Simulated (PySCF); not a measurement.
Intended: CH₃Se₂, doublet, at a GFN2-xTB geometry, CASSCF(5,6)/STO-3G run with PySCF.

The PySCF input:
```python
from pyscf import gto, scf, mcscf
import numpy

mol = gto.Mole()
mol.atom = '''
    C    -2.116281   -0.417174    0.061035
    Se   -0.552979    0.773666   -0.088717
    Se    1.137525   -0.644959    0.070260
    H    -2.078830   -0.929308    1.018949
    H    -3.009534    0.195502   -0.006733
    H    -2.088504   -1.139172   -0.750897
'''
mol.basis = 'sto-3g'
mol.charge = 0
mol.spin = 1
mol.verbose = 4
mol.build()

mf = scf.ROHF(mol)
mf.kernel()
mc = mcscf.CASSCF(mf, 5, 6)
mc.fix_spin_(ss=0.75)
mc.kernel()
occ = numpy.linalg.eigvalsh(mc.fcisolver.make_rdm1(mc.ci, mc.ncas, mc.nelecas))[::-1]
ss = mc.fcisolver.spin_square(mc.ci, mc.ncas, mc.nelecas)[0]
print('natural occupations', occ.round(4), ' <S^2>', round(ss, 4))
```

It wrote (shortened):

```
initial guess = minao
damping factor = 0
level_shift factor = 0
DIIS = <class 'pyscf.scf.diis.CDIIS'>
diis_start_cycle = 1
diis_space = 8
diis_damp = 0
SCF conv_tol = 1e-09
SCF conv_tol_grad = None
SCF max_cycles = 50
direct_scf = True
direct_scf_tol = 1e-13
num. doubly occ = 38  num. singly occ = 1
Set gradient conv threshold to 3.16228e-05
init E= -4779.48650579475
  HOMO = -0.511336468486854  LUMO = -0.258671047939215  gap/eV = 6.87538
cycle= 1 E= -4786.11809156737  delta_E= -6.63  |g|= 0.428  |ddm|= 2.26
  HOMO = -0.0134937526068892  LUMO = 0.261857044827335  gap/eV = 7.49268
cycle= 2 E= -4786.25302567968  delta_E= -0.135  |g|= 0.196  |ddm|= 0.981
  HOMO = -0.0638077758452267  LUMO = 0.314096053028052  gap/eV = 10.28329
cycle= 3 E= -4786.26968774831  delta_E= -0.0167  |g|= 0.0405  |ddm|= 0.255
  HOMO = -0.0702444985006238  LUMO = 0.296440227543488  gap/eV = 9.97800
cycle= 4 E= -4786.27376845145  delta_E= -0.00408  |g|= 0.0249  |ddm|= 0.173
  HOMO = -0.0819837335166289  LUMO = 0.293340112625789  gap/eV = 10.21308
cycle= 5 E= -4786.27518524266  delta_E= -0.00142  |g|= 0.00741  |ddm|= 0.133
  HOMO = -0.082058003055523  LUMO = 0.2925108894347  gap/eV = 10.19254
cycle= 6 E= -4786.27525989344  delta_E= -7.47e-05  |g|= 0.00245  |ddm|= 0.0236
  HOMO = -0.0826739535563051  LUMO = 0.292390751322109  gap/eV = 10.20603
cycle= 7 E= -4786.27527241189  delta_E= -1.25e-05  |g|= 0.000274  |ddm|= 0.0161
  HOMO = -0.0825605436287437  LUMO = 0.292417015517682  gap/eV = 10.20366
cycle= 8 E= -4786.27527251348  delta_E= -1.02e-07  |g|= 3.96e-05  |ddm|= 0.00137
  HOMO = -0.0825761693455123  LUMO = 0.29241589235689  gap/eV = 10.20405
cycle= 9 E= -4786.27527251586  delta_E= -2.38e-09  |g|= 1.1e-05  |ddm|= 0.000213
  HOMO = -0.0825768465830302  LUMO = 0.292415894131145  gap/eV = 10.20407
cycle= 10 E= -4786.27527251608  delta_E= -2.17e-10  |g|= 2.47e-06  |ddm|= 5.82e-05
  HOMO = -0.0825752384389271  LUMO = 0.292415909452147  gap/eV = 10.20403
Extra cycle  E= -4786.27527251608  delta_E= -2.73e-12  |g|= 1.27e-06  |ddm|= 8.11e-06
converged SCF energy = -4786.27527251608
Traceback (most recent call last):
  File "input.py", line 23, in <module>
  File "site-packages/pyscf/mcscf/mc1step.py", line 870, in kernel
  File "site-packages/pyscf/mcscf/casci.py", line 875, in check_sanity
  File "site-packages/pyscf/mcscf/casci.py", line 825, in ncore
AssertionError
```

Q: Find the mistake and give the fix.

A: The numbers of orbitals and electrons are swapped; PySCF takes orbitals first. The run stops with an error: `AssertionError`. Mend: CASSCF(mf, 6, 5).
```diff
 mf.kernel()
-mc = mcscf.CASSCF(mf, 5, 6)
+mc = mcscf.CASSCF(mf, 6, 5)
 mc.fix_spin_(ss=0.75)
```
The mended run converges to -4786.29631 Eh.
